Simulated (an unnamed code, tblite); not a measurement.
Forces on trans-MoCpMe(CO)2(P(NMe2)3) (C₁₄H₂₆MoN₃O₂P) at its r2SCAN-D4/def2-SVP geometry. Total charge 0; singlet.

In the def2 sets Mo takes a core potential; there is no spin–orbit coupling. The xTB rows come from tblite. Single mean-field runs in def2-TZVP are fitted with def2-universal-jkfit.

GFN1-xTB (tblite), largest force 1.26 eV/Å:

```xyz
47
positions Å, forces eV/Å
C     0.388    1.221   -2.620   -0.306   -0.596    0.053
C    -0.959    1.402   -2.165    0.072   -0.365   -0.229
C    -1.798    0.499   -2.880    0.472   -0.158    0.367
C    -0.972   -0.261   -3.748    0.217    0.031    0.391
C     0.380    0.177   -3.593   -0.321    0.041    0.527
C    -0.293   -2.853   -2.504    0.009   -0.268   -0.315
C    -1.523   -1.863   -0.563   -0.662   -0.661    0.548
C    -2.644    0.646    0.953   -0.854   -0.102    0.026
C    -1.224    1.393    2.764   -0.204    0.308    0.888
C     0.609   -2.343    1.825   -0.029   -0.802    0.246
C     1.432   -0.450    3.064    0.429    0.061    0.816
C     0.804    2.827    0.575   -0.064    0.887   -0.285
C     2.584    1.191    0.516    0.847   -0.006   -0.334
C     1.473   -1.546   -1.111    1.053   -0.625    0.284
Mo   -0.247   -0.757   -1.546   -0.183    0.075   -0.931
N    -1.287    0.902    1.399    0.146    0.238    0.025
N     0.815   -0.906    1.831    0.096    0.177   -0.131
N     1.198    1.461    0.852   -0.132   -0.202    0.515
O    -2.328   -2.527   -0.040    0.728    0.663   -0.509
O     2.524   -2.016   -0.922   -0.949    0.508   -0.187
P     0.086    0.146    0.692   -0.050    0.046   -0.070
H     1.257    1.800   -2.310   -0.242    0.022   -0.249
H    -1.294    2.137   -1.431    0.062   -0.025   -0.363
H    -2.879    0.401   -2.776    0.225    0.190   -0.181
H    -1.312   -1.052   -4.417    0.039    0.368   -0.047
H     1.243   -0.200   -4.142   -0.231    0.253   -0.054
H    -1.304   -3.085   -2.871    0.329    0.027    0.068
H     0.022   -3.664   -1.834   -0.098    0.251   -0.197
H     0.402   -2.824   -3.357   -0.243   -0.124    0.216
H    -2.650    0.350   -0.103    0.038    0.084    0.187
H    -3.143   -0.154    1.535    0.278    0.255   -0.123
H    -3.246    1.568    1.058    0.235   -0.282   -0.055
H    -1.902    2.257    2.882    0.191   -0.260   -0.094
H    -1.528    0.625    3.504    0.108    0.195   -0.343
H    -0.209    1.731    3.010   -0.276   -0.116   -0.138
H     1.567   -2.855    2.034   -0.291    0.209   -0.071
H     0.254   -2.684    0.846    0.037    0.098    0.198
H    -0.124   -2.658    2.595    0.248    0.203   -0.283
H     1.647    0.625    3.017   -0.083   -0.303    0.009
H     2.388   -0.985    3.218   -0.304    0.163   -0.093
H     0.794   -0.648    3.948    0.134    0.058   -0.385
H     1.369    3.518    1.227   -0.164   -0.286   -0.153
H     1.007    3.128   -0.474   -0.052   -0.206    0.357
H    -0.267    2.965    0.772    0.290   -0.074   -0.063
H     2.798    1.351   -0.561   -0.159   -0.004    0.345
H     3.245    1.861    1.095   -0.255   -0.206   -0.162
H     2.844    0.152    0.756   -0.127    0.258   -0.018
```

GFN2-xTB (tblite), largest force 1.53 eV/Å:

```
C -0.342 -0.816 -0.092
C 0.032 -0.648 -0.220
C 0.682 -0.054 0.305
C 0.166 0.021 0.603
C -0.306 0.207 0.735
C 0.039 0.043 0.081
C -0.204 -0.448 0.424
C -0.147 -0.098 0.027
C -0.035 0.050 0.307
C -0.009 -0.146 0.132
C 0.117 0.024 0.249
C -0.047 0.192 -0.205
C 0.130 -0.056 -0.193
C 0.676 -0.536 0.406
Mo -0.113 0.170 0.010
N 0.350 -0.086 -0.125
N -0.224 0.341 -0.289
N -0.331 -0.441 0.232
O 0.894 0.800 -0.687
O -1.332 0.672 -0.317
P 0.334 0.061 0.257
H -0.272 0.019 -0.300
H 0.065 0.004 -0.381
H 0.253 0.175 -0.184
H 0.029 0.409 -0.089
H -0.254 0.280 -0.058
H 0.391 -0.030 0.085
H -0.127 0.205 -0.342
H -0.284 -0.166 0.278
H 0.108 0.033 0.262
H 0.199 0.278 -0.137
H 0.214 -0.253 -0.016
H 0.167 -0.264 -0.074
H 0.074 0.242 -0.282
H -0.307 -0.159 -0.162
H -0.279 0.204 -0.038
H 0.035 0.168 0.168
H 0.258 0.143 -0.226
H -0.086 -0.346 -0.024
H -0.302 0.159 -0.072
H 0.189 0.044 -0.315
H -0.153 -0.272 -0.159
H -0.042 -0.108 0.352
H 0.318 -0.109 -0.053
H -0.081 -0.022 0.357
H -0.255 -0.187 -0.169
H -0.187 0.297 -0.061
```

PBE-D4/def2-TZVP (unnamed code), largest force 0.44 eV/Å:

```
C 0.120 0.098 0.024
C -0.066 0.106 0.090
C -0.141 0.005 0.004
C -0.051 -0.095 -0.103
C 0.135 -0.028 -0.101
C 0.012 -0.201 -0.087
C 0.258 0.190 -0.104
C -0.142 -0.049 -0.074
C -0.002 0.079 0.176
C -0.052 -0.183 -0.032
C 0.072 0.053 0.148
C -0.065 0.169 -0.055
C 0.172 -0.059 -0.066
C -0.328 0.142 -0.014
Mo -0.074 0.162 -0.003
N 0.261 -0.099 -0.157
N -0.080 0.191 -0.217
N -0.187 -0.213 0.077
O -0.302 -0.240 0.175
O 0.404 -0.175 0.048
P 0.040 -0.006 0.197
H -0.115 -0.081 -0.038
H 0.048 -0.108 -0.101
H 0.131 0.013 -0.007
H 0.045 0.087 0.090
H -0.110 0.050 0.069
H 0.059 0.028 0.031
H -0.019 0.085 -0.038
H -0.042 0.010 0.070
H 0.026 0.007 0.064
H 0.038 0.050 -0.023
H 0.033 -0.027 0.007
H 0.022 -0.040 -0.009
H 0.010 0.046 -0.051
H -0.061 -0.030 -0.015
H -0.056 0.045 0.000
H 0.017 0.048 0.086
H 0.052 0.028 -0.060
H -0.019 -0.060 0.006
H -0.052 0.019 -0.013
H 0.035 0.011 -0.055
H -0.017 -0.037 -0.024
H -0.007 -0.026 0.066
H 0.068 -0.016 -0.016
H -0.023 -0.004 0.072
H -0.036 -0.023 -0.026
H -0.012 0.078 -0.014
```

Wall-clock times with 47 atoms in the input: PBE-D4/def2-TZVP single point in the unnamed code, 5.5 s on one NVIDIA H100 GPU, with 4 threads of AMD EPYC 7R13. Each time covers all that its run computed. The hosts and some GPUs were shared, and the unnamed code was a development build.
